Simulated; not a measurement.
Consider the cleavage of the Al–Si bond: `F[C@H]1N[Si@@H]1[AlH2]` + `CCNC` → `CC[N](C)[AlH2]` + `FC1N[SiH2]1`.

Isolated molecules relaxed with PBE0-D4/def2-TZVP; ΔE leaves out vibrations. CBS: MP2 limit from def2 TZ/QZ plus the TZ coupled-cluster correction, frozen cores. Functionals use def2-TZVPP. B3LYP here is the variant with VWN-RPA as its local correlation; programs differ in this. Each species was taken in one conformer, which may not be the lowest.

`F[C@H]1N[Si@@H]1[AlH2]`:

Cartesian coordinates in Å:
```
F -1.676 2.167 -0.431
C -0.880 1.064 -0.622
N 0.505 1.338 -0.678
Si 0.200 0.363 0.747
Al 0.552 -2.042 0.678
H -1.328 0.442 -1.396
H 1.023 1.136 -1.519
H 0.317 1.167 1.991
H 0.671 -2.923 1.991
H 0.615 -2.710 -0.761
```

`CCNC`:

```xyz
13

C    -0.766   -1.003   -1.369
C    -0.291   -0.583    0.006
N     0.497    0.629   -0.060
C     0.920    1.103    1.237
H     0.083   -1.147   -2.040
H    -1.334   -1.934   -1.318
H    -1.418   -0.242   -1.809
H     0.341   -1.369    0.435
H    -1.158   -0.483    0.685
H    -0.035    1.350   -0.533
H     1.459    2.047    1.131
H     0.094    1.254    1.952
H     1.609    0.379    1.683
```

`CC[N](C)[AlH2]`:

Cartesian coordinates in Å:
```
C -0.278 1.926 -0.013
C 0.473 0.733 0.532
N 0.054 -0.537 -0.018
C 0.816 -1.627 0.552
Al -1.202 -0.877 -1.229
H 0.093 2.844 0.449
H -1.349 1.856 0.194
H -0.154 2.020 -1.095
H 0.364 0.707 1.628
H 1.551 0.870 0.347
H 0.496 -2.585 0.135
H 1.891 -1.515 0.352
H 0.692 -1.677 1.643
H -1.379 -2.410 -1.588
H -2.067 0.272 -1.889
```

`FC1N[SiH2]1`:

Z-matrix (Å, degrees):
```
C
N 1 1.422
Si 1 1.850 2 61.2
F 1 1.380 2 114.9 3 116.1
H 1 1.091 2 118.4 3 -114.4
H 2 1.006 1 124.7 3 143.5
H 3 1.478 1 123.7 2 97.3
H 3 1.483 1 120.1 2 -105.1
```

| level | ΔE (kcal/mol) | difference from CCSD(T)/CBS |
| --- | --- | --- |
| LDA (SPW92) | -18.6 | 1.2 |
| PBE-D4 | -15.6 | 4.2 |
| revPBE | -12.9 | 6.9 |
| PBE0 | -15.8 | 4.0 |
| B3LYP | -18.4 | 1.4 |
| RPA@PBE/def2-TZVPP | -19.4 | 0.4 |
| HF/def2-SVP | -20.2 | -0.4 |
| CCSD(T)/def2-TZVPP | -19.9 | -0.1 |
| HF/def2-QZVPP | -20.1 | -0.3 |
| MP2/def2-QZVPP | -22.4 | -2.6 |
| CCSD(T)/CBS | -19.8 | 0 |

Q: What do rigid-rotor, harmonic-oscillator terms from PBE0-D4/def2-TZVP frequencies (298.15 K, 1 bar) make of the CCSD(T)/CBS value? (Best estimate.)

A: Computed: ΔZPE = -1.5 kcal/mol, ΔH = -21.8 kcal/mol, ΔS = -20 J/(mol·K), ΔG = -20.4 kcal/mol.

Largest T1 diagnostic among the species: 0.015.

At CCSD(T), def2-SVP lies −1.2 kcal/mol from the extrapolated value and def2-TZVPP −0.1 kcal/mol. The D4 term adds −1.5 kcal/mol with B3LYP and −0.8 kcal/mol with PBE0; it sums over pairs of atoms, weighted by their polarisabilities, and B3LYP, whose exchange is more repulsive, gets the larger term.

CCSD(T)/CBS has its own doubt, a few kJ/mol and more with outer-core shells, so smaller differences from it don't rank the levels.

Wall-clock times of runs on species here (8 to 15 atoms): PBE-D4/def2-TZVPP single point (4 runs), 2.2 to 3.7 s each; PBE0-D4/def2-TZVPP single point (4 runs), 2.3 to 3.7 s each; CCSD(T)/def2-SVP single point (4 runs), 2.5 to 6 s each; PBE0-D4/def2-TZVP relaxation (4 runs), 15 to 71 s each; CCSD(T)/def2-TZVPP single point (4 runs), 60 s to 8.3 min each; PBE0-D4/def2-TZVP vibrational analysis (4 runs), 98 s to 3 min each. They ran on 2 to 4 threads of Arm Neoverse V1 (where recorded). Some hosts were shared, and the program was a development build.
